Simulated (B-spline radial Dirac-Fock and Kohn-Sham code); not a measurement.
Z = 97 (berkelium), transition energy 200 keV. These are calculated numbers from a radial B-spline solver; the model is a Dirac-Hartree-Slater potential of the neutral atom with a Latter tail (no hole, which puts coefficients of high multipoles low close above an edge), finite nucleus with surface currents. Subshells that would emit electrons below 1 keV are left out.

Q: A pure transition shows α(K) = 0.143, L1/L2 = 0.134 and L1/L3 = 0.308. What is its multipolarity?
A. E1
B. M1
C. E2
D. M4
E. M3
F. E4
G. M2
H. E3

A: C. For comparison, α(K), L1/L2, L1/L3 are E1 0.0836, 2.29, 3.54; E3 0.267, 0.0953, 0.286; E4 0.496, 0.0852, 0.285; M1 3.84, 7.12, 234; M2 12.1, 6.56, 7.24; M3 22.0, 4.99, 1.33; M4 35.9, 3.98, 0.547.
